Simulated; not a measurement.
Results of a calculation; reference values are marked as such.
Task: These are the eigenvalues of the occupied orbitals of an atom or ion with whole-number occupations (eV). Level of theory: scalar-relativistic Kohn-Sham, PW91, spin-polarised, spherical densities, point nucleus (a radial shooting solver on a logarithmic mesh with Libxc functionals).

orbital  eigenvalue
1s up     -151626.2
1s down   -151625.8
2s up     -30455.35
2s down   -30455.11
2p up     -24394.25
2p down   -24393.90
3s up     -8751.060
3s down   -8750.776
3p up     -7107.700
3p down   -7107.398
3d up     -5927.323
3d down   -5927.030
4s up     -3134.466
4s down   -3134.000
4p up     -2595.204
4p down   -2594.709
4d up     -2141.789
4d down   -2141.238
4f up     -1694.465
4f down   -1693.914
5s up     -1475.375
5s down   -1472.991
5p up     -1277.623
5p down   -1275.046

Which element is it, and in what charge state? The configuration may be excited. Open shells, if any, are filled with parallel spins first.

Result: Z = 102, nobelium, charge +35: No35+ in [Kr] 4d10 4f14 5s2 5p5. The list shows which subshells hold electrons but not how many an open one holds; the 1s level, -5572.2 hartree, gives Z - s = 105.6 by -(Z - s)^2/2, which with screening and relativity narrows Z to a few neighbours, and the depths of the outer levels then fix element, charge and occupations together.

The calculation behind this took 0.3 s on one thread (processor not recorded).
